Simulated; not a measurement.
Input file for the program: U-CCSD(T)/def2-TZVPP on AsF+, 2S+1 = 2, a spin state set in the input, which need not be the lowest, a point of a bond scan (R = 1.659 Å). Charge +1.

Input:
```yaml
crystal:
  periodic: [false, false, false]
  atoms:
    - {symbol: F, position_ang: [0.00000000, 0.00000000, 0.00000000]}
    - {symbol: As, position_ang: [0.00000000, 0.00000000, 1.65919200]}
basis:
  gaussian:
    orbitals: def2-TZVPP
total_charge: 1
magnetization: {spin_polarized: true, initial_magnetization: 1}
correlation: {method: ccsd_t, electrons: valence}
output: {orbitals: {seedname: ./end}}
```

Program output:

```
WARN dft: RAYON_NUM_THREADS=2 ignored (pool sized by the plan → 2); use --threads N
Functional definition: HF
integrals: 0.09 GiB planned
529 factors; integrals over basis functions are off by at most 1.1e-3 eV
mean field: 0.19 GiB planned
mean field evaluation 1: about -63486.0849 eV, gradient 4.9e1 eV
mean field evaluation 2: about -63486.0894 eV, gradient 4.9e1 eV
mean field evaluation 4: about -63493.6538 eV, gradient 3.4e0 eV
mean field evaluation 8: about -63493.7330 eV, gradient 1.8e-1 eV
mean field evaluation 16: about -63493.7186 eV, gradient 1.2e0 eV
mean field evaluation 32: about -63488.6049 eV, gradient 9.6e-1 eV
mean field evaluation 64: about -63488.6165 eV, gradient 1.2e-2 eV
mean field evaluation 96: about -63488.5889 eV, gradient 1.9e0 eV
mean field evaluation 128: about -63487.0087 eV, gradient 1.0e1 eV
mean field evaluation 160: about -63486.8017 eV, gradient 3.5e-2 eV
mean field evaluation 192: about -63484.8818 eV, gradient 1.5e-1 eV
mean field evaluation 224: about -63483.0731 eV, gradient 5.4e0 eV
mean field evaluation 256: about -63484.5750 eV, gradient 4.4e-3 eV
mean field evaluation 288: about -63484.3646 eV, gradient 1.8e-2 eV
mean field -63493.73354062 eV, -2333.3516700195 hartree, gradient 2.9e-6 eV, S^2 0.764420; 2 other end points of the search recorded, 0 dependent functions left out
10 core orbitals not correlated
reference -63493.73354062 eV, -2333.3516700195 hartree; 11, 10 occupied and 58, 59 virtual orbitals, 529 factors
second order -12.38232153 eV of doubles, -0.00000000 eV of singles
coupled cluster: 0.30 GiB planned
cycle   1  -11.99554996 eV  change    3.9e-1 eV  update   1.1e-1
cycle   2  -12.36307522 eV  change   -3.7e-1 eV  update   4.1e-2
cycle   3  -12.48327835 eV  change   -1.2e-1 eV  update   2.4e-2
cycle   4  -12.47164855 eV  change    1.2e-2 eV  update   7.4e-3
cycle   5  -12.46844443 eV  change    3.2e-3 eV  update   3.4e-3
cycle   6  -12.47033071 eV  change   -1.9e-3 eV  update   1.2e-3
cycle   7  -12.47020456 eV  change    1.3e-4 eV  update   4.5e-4
cycle   8  -12.47009203 eV  change    1.1e-4 eV  update   1.1e-4
cycle   9  -12.47012266 eV  change   -3.1e-5 eV  update   4.3e-5
cycle  10  -12.47012121 eV  change    1.4e-6 eV  update   1.5e-5
perturbative correction -0.44194505 eV, -0.0162411810 hartree
Total energy: -63506.64560688 eV, -2333.8261797023 hartree
```

The run converged.

Cost: about 16 core-seconds (a rough figure).
